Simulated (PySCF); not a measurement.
Input of a response calculation (the driver script's job line, then coordinates in Å):

```
{"job": {"kind": "uv", "xc": "wB97X-D", "basis": "def2-SVPD", "ip": true}, "charge": 0, "multiplicity": 1}
C      2.500759     0.323373    -1.170780
C      1.562176     0.537215    -0.247997
C      0.558817    -0.480918     0.195458
C     -0.895393    -0.142861    -0.141045
C     -1.835498    -1.280167     0.210380
Se    -1.392969     1.517860     0.812305
H      3.206728     1.105187    -1.462609
H      2.601215    -0.647509    -1.667854
H      1.496932     1.526936     0.220988
H      0.637785    -0.637385     1.287711
H      0.791626    -1.451372    -0.275613
H     -0.960492     0.091077    -1.214929
H     -1.552583    -2.192063    -0.342885
H     -2.877691    -1.041151    -0.047448
H     -1.796889    -1.504076     1.287418
H     -2.753374     1.563215     0.256129
```

Output (SCF cycles cut):

```
converged SCF energy = -2597.6513781162

Static polarisability (au): isotropic 91.977, principal 74.147 91.359 110.426

Singlet excitations
state   eV       nm        f      main configurations
  1   4.8664    254.8   0.00129   H->L 0.85
  2   5.6932    217.8   0.03554   H->L+1 0.89
  3   6.7041    184.9   0.03818   H->L+2 0.86
  4   6.9040    179.6   0.01215   H->L+3 0.87
  5   7.1341    173.8   0.05652   H->L+4 0.53, H->L+6 0.15, H->L+5 0.14
  6   7.3635    168.4   0.22721   H->L+5 0.30, H-1->L 0.23, H->L+7 0.10
  7   7.4272    166.9   0.03270   H-1->L 0.44, H->L+5 0.16
  8   7.4883    165.6   0.30549   H-1->L+2 0.74
  9   7.6331    162.4   0.09309   H-2->L 0.46, H->L+7 0.20
 10   7.7309    160.4   0.02904   H->L+8 0.22, H->L+5 0.18, H-2->L 0.17

Triplet excitations (Tamm-Dancoff, eV): 4.4535 4.4968 5.2821 6.4636
Vertical ionisation energy (delta-SCF) = 8.6726 eV
```

Method used: PySCF, TDDFT wB97X-D/def2-SVPD, vertical, gas phase, core orbitals frozen in the response. Isolated species at its PBE0-D3(BJ)/def2-SVP geometry (one conformer only). Relativistic effects, spin–orbit coupling among them, are left out although an element past zinc is present.

What share of the summed oscillator strength falls to the strongest level in this window?

State 8 at 166 nm: 0.3055 of 0.8312, or 37%.

Which orbital energies lie behind H and L?

HOMO -8.33 eV and LUMO 1.61 eV, a gap of 9.94 eV; state 1 differs from that by -5.07 eV.

How many basis functions and electrons does this run hold?

221 basis functions for 74 electrons in 37 doubly occupied orbitals.

How much of the mean polarisability do the listed states account for?

The sum over states Σ f/ΔE² (ΔE in hartree) gives 11.61 au, 13% of the total; the rest comes from higher roots of the same response equations.

What transition dipole goes with state 8?

|μ|² = 3f / (2ΔE) = 3 × 0.3055 / (2 × 0.2752) = 1.665 au, so |μ| = 3.28 D.

Which species is it?

`C=CC[C@@H](C)[SeH]` (C5H10Se), point group C1.

H and L stand for HOMO and LUMO.

Hardware: one thread, Arm Neoverse V1, no GPU (shared host). Cost: 2.4 min of wall time.

Shape of the structure used: `[CH2:1]=[CH:2][CH2:3][C@@H:4]([CH3:5])[SeH:6]`: C1–C2–C3–C4 -115°, C2–C3–C4–C5 174°, H–Se6–C4–C3 178°.

Note: wB97X-D ran without an empirical dispersion term, which enters the total energy and its gradient alone.
